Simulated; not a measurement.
Program: an electronic-structure code.

The input (input.yaml):

```yaml
crystal:
  periodic: [false, false, false]
  atoms:
    - { symbol: B, position_ang: [-0.2361, -1.2085, 0.5832] }
    - { symbol: C, position_ang: [0.7469, 0.3007, 1.0136] }
    - { symbol: F, position_ang: [0.3153, -1.9019, -0.4184] }
    - { symbol: F, position_ang: [-0.6158, -1.9004, 1.6496] }
    - { symbol: H, position_ang: [-1.2679, 0.0947, -0.9591] }
    - { symbol: F, position_ang: [-1.6678, -0.6558, -0.1028] }
    - { symbol: H, position_ang: [0.3431, 0.5959, -0.2987] }
    - { symbol: "N", position_ang: [-0.2849, 0.8517, -1.4484] }
    - { symbol: H, position_ang: [1.03, -0.0976, 1.9994] }
    - { symbol: H, position_ang: [1.7251, 0.4573, 0.5543] }
    - { symbol: H, position_ang: [0.2268, 1.2219, 1.2769] }
    - { symbol: H, position_ang: [-0.4888, 1.8221, -1.6166] }
    - { symbol: H, position_ang: [0.1742, 0.4199, -2.2328] }
magnetization:
  spin_polarized: true
basis:
  gaussian: { orbitals: "6-31G" }
hamiltonian:
  xc: hf
md:
  timestep: 0.5
  n_steps: 25
  ensemble: nvt
  temperature: 100.0
  initial_velocities: maxwell_boltzmann
  seed: 303051
```

Launched with:

```bash
$ dft run input.yaml --threads 1 --pin off --max-ram 2048MiB --backend cpu --events-out ev --progress --plain --runs-dir out
```

Task: Does this input run?

Result: The program refused the input.

```
Error: YAML parse error: error: line 26 column 13: unknown variant `nvt`, expected one of nve, nve_milne, nvt_langevin, nvt_nose_hoover, npt_langevin
  --> <input>:26:13
   |
24 |   timestep: 0.5
25 |   n_steps: 25
26 |   ensemble: nvt
   |             ^ unknown variant `nvt`, expected one of nve, nve_milne, nvt_langevin, nvt_nose_hoover, npt_langevin
27 |   temperature: 100.0
28 |   initial_velocities: maxwell_boltzmann
```

The run behind this (13 atoms in its input) lasted 0.03 s of wall time on one thread of AMD EPYC 7B13 (Zen 3). The host was shared with other jobs. The program was a development build.
